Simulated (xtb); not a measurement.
HO$_{2}$, charge -1, singlet, at a GFN2-xTB geometry (a state made from the parent by changing its charge); GFN2-xTB with ALPB(water) in xtb 6.7.1.

Here is a job for xtb.
```
$ xtb mol.xyz --gfn 2 --chrg -1 --uhf 0 --alpb water --json

# file mol.xyz
3

O      0.69941865    -0.35285691     0.01569218
O     -0.55108711     0.39386625    -0.01870648
H     -1.18665229    -0.32807469     0.02411448
```

Task: What does xtb print? Leave out banner, timings and long lists.

Result: 
```
   ID    Z sym.   atoms
    1    8 O      1, 2
    2    1 H      3

           -------------------------------------------------
          |                Calculation Setup                |
           -------------------------------------------------

           -------------------------------------------------
          |                 G F N 2 - x T B                 |
           -------------------------------------------------

      * Solvation model:               ALPB
        Solvent                        water
        Parameter file                 internal GFN2-xTB/ALPB
        Dielectric constant                8.0200E+01
        Reference state                gsolv [1 M gas/solution]
        Free energy shift                  1.0808E-03 Eh       6.7819E-01 kcal/mol
        Temperature                        2.9815E+02 K
        Density                            1.0000E+00 kg/L
        Solvent mass                       1.8000E+01 g/mol
        Interaction kernel             P16
        Born radius scaling (c1)           1.4744E+00
        Born radii integrator          GBOBC
        Born offset                        0.0000E+00 a0       0.0000E+00 AA
        H-bond correction              true
        Ion screening                  false
        Surface tension                    1.0000E-05 Eh       1.5569E+01 dyn/cm
        Grid points                               230 per atom

          ...................................................
          :                      SETUP                      :
          :.................................................:
          :  # basis functions                   9          :
          :  # atomic orbitals                   9          :
          :  # shells                            5          :
          :  # electrons                        14          :
          :  max. iterations                   250          :
          :  Hamiltonian                  GFN2-xTB          :
          :  restarted?                      false          :
          :  GBSA solvation                   true          :
          :  PC potential                    false          :
          :  electronic temp.          300.0000000     K    :
          :  accuracy                    1.0000000          :
          :  -> integral cutoff          0.2500000E+02      :
          :  -> integral neglect         0.1000000E-07      :
          :  -> SCF convergence          0.1000000E-05 Eh   :
          :  -> wf. convergence          0.1000000E-03 e    :
          :  Broyden damping             0.4000000          :
          :  net charge                         -1          :
          :  unpaired electrons                  0          :
          ...................................................

 iter      E             dE          RMSdq      gap      omega  full diag
   1     -8.8575911 -0.885759E+01  0.667E+00    6.92       0.0  T
   2     -8.8655515 -0.796032E-02  0.395E+00    6.74       1.0  T
   3     -8.8663091 -0.757672E-03  0.998E-01    6.54       1.0  T
   4     -8.8665294 -0.220251E-03  0.130E-01    6.62       1.0  T
   5     -8.8665376 -0.819054E-05  0.785E-02    6.61       1.0  T
   6     -8.8665420 -0.443400E-05  0.277E-02    6.62       2.1  T
   7     -8.8665429 -0.908771E-06  0.327E-03    6.62      17.6  T
   8     -8.8665429 -0.611842E-08  0.136E-03    6.62      42.6  T
   9     -8.8665429 -0.880203E-10  0.789E-05    6.62     731.4  T
  10     -8.8665429 -0.735412E-12  0.101E-05    6.62    5713.6  T

   *** convergence criteria satisfied after 10 iterations ***

         :::::::::::::::::::::::::::::::::::::::::::::::::::::
         ::                     SUMMARY                     ::
         :::::::::::::::::::::::::::::::::::::::::::::::::::::
         :: total energy              -8.849630099186 Eh    ::
         :: total w/o Gsasa/hb        -8.846239807242 Eh    ::
         :: gradient norm              0.016390180755 Eh/a0 ::
         :: HOMO-LUMO gap              6.619319778351 eV    ::
         ::.................................................::
         :: SCC energy                -8.866542920113 Eh    ::
         :: -> isotropic ES            0.281646018884 Eh    ::
         :: -> anisotropic ES         -0.020414364541 Eh    ::
         :: -> anisotropic XC         -0.007073708554 Eh    ::
         :: -> dispersion             -0.000472785534 Eh    ::
         :: -> Gsolv                  -0.146976898053 Eh    ::
         ::    -> Gelec               -0.143586606109 Eh    ::
         ::    -> Gsasa                0.005164150932 Eh    ::
         ::    -> Ghb                 -0.009635202574 Eh    ::
         ::    -> Gshift               0.001080759698 Eh    ::
         :: repulsion energy           0.016912820927 Eh    ::
         :: add. restraining           0.000000000000 Eh    ::
         :: total charge              -1.000000000000 e     ::
         :::::::::::::::::::::::::::::::::::::::::::::::::::::

           -------------------------------------------------
          |                Property Printout                |
           -------------------------------------------------

    * Orbital Energies and Occupations

         #    Occupation            Energy/Eh            Energy/eV
      -------------------------------------------------------------
         1        2.0000           -0.6549491             -17.8221
         2        2.0000           -0.5891413             -16.0313
         3        2.0000           -0.5266856             -14.3318
         4        2.0000           -0.4743965             -12.9090
         5        2.0000           -0.4529108             -12.3243
         6        2.0000           -0.3392314              -9.2310
         7        2.0000           -0.3251278              -8.8472 (HOMO)
         8                         -0.0818723              -2.2279 (LUMO)
         9                          0.1874755               5.1015
      -------------------------------------------------------------
                  HL-Gap            0.2432555 Eh            6.6193 eV
             Fermi-level           -0.2035000 Eh           -5.5375 eV

     #   Z          covCN         q      C6AA      α(0)
     1   8 O        0.903    -0.814    31.971     7.582
     2   8 O        1.708    -0.528    23.474     6.542
     3   1 H        0.805     0.341     0.608     1.225

 Mol. C6AA /au·bohr⁶  :        126.910981
 Mol. C8AA /au·bohr⁸  :       2482.915672
 Mol. α(0) /au        :         15.348986

Wiberg/Mayer (AO) data.
largest (>0.10) Wiberg bond orders for each atom

 ---------------------------------------------------------------------------
     #   Z sym  total        # sym  WBO       # sym  WBO       # sym  WBO
 ---------------------------------------------------------------------------
     1   8 O    0.969 --     2 O    0.968
     2   8 O    1.850 --     1 O    0.968     3 H    0.882
     3   1 H    0.883 --     2 O    0.882
 ---------------------------------------------------------------------------

Topologies differ in total number of bonds
Writing topology from bond orders to xtbtopo.mol

molecular dipole:
                 x           y           z       tot (Debye)
 q only:       -1.292      -0.062       0.010
   full:       -1.443      -0.154       0.016       3.689
molecular quadrupole (traceless):
                xx          xy          yy          xz          yz          zz
 q only:       -0.015       2.401      -0.384      -0.129       0.030       0.399
  q+dip:       -0.523       3.466      -0.391      -0.182       0.054       0.914
   full:        0.132       2.977      -0.414      -0.162       0.023       0.282

           -------------------------------------------------
          | TOTAL ENERGY               -8.849630099186 Eh   |
          | GRADIENT NORM               0.016390180755 Eh/α |
          | HOMO-LUMO GAP               6.619319778351 eV   |
           -------------------------------------------------

normal termination of xtb
```
